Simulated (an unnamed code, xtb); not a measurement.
## Ranking isomers of C2H4AlB

4 gas-phase structures of C2H4AlB, found in a search over its isomers (lower ones may exist). Each was relaxed with GFN2-xTB:

A. `[AlH2][B]1C=C1`, a singlet
B. `[AlH2][C]1=CB1`, a singlet
C. `BC#[C][AlH2]`, a singlet
D. `[BH]1C=[CH][AlH]1`, a singlet

Task: Make a reasoned guess at their ranking by r2SCAN-D4/def2-SVP single-point energy.

Result: Calculated order at r2SCAN-D4/def2-SVP: B (0.000), D (0.170), C (0.254), A (0.338) eV.

Energies above the lowest of each column, in eV; the last columns are at PBE0-D3(BJ)/def2-SVP geometries (a dash: not run or not comparable):

```tsv
structure	GFN2-xTB	HF/STO-3G	r2SCAN-D4/def2-SVP	PBE0-D3(BJ)/def2-SVP	CCSD(T)/def2-TZVP
B	0.510	0.000	0.000	0.000	0.000
D	1.122	0.867	0.170	0.193	0.177
C	0.000	0.122	0.254	0.395	–
A	1.146	0.646	0.338	0.267	0.353
```

CCSD(T)/def2-TZVP puts B lowest of those it was run on; GFN2-xTB picks C. Flexible structures stand in one conformer each, not always the lowest. Frequencies (PBE0-D3(BJ)/def2-SVP) were run for A, B, D alone.

Over these structures GFN2-xTB departs from r2SCAN-D4/def2-SVP by 0.379 eV on average once a common shift is removed. The r2SCAN-D4/def2-SVP energy: about 2.8 s on a shared host (unnamed code, xtb 6.7.1).

Hardware for the timed runs behind this: 2 threads of AMD EPYC (Zen 3). The machines were shared with other jobs. The unnamed code was a development build.
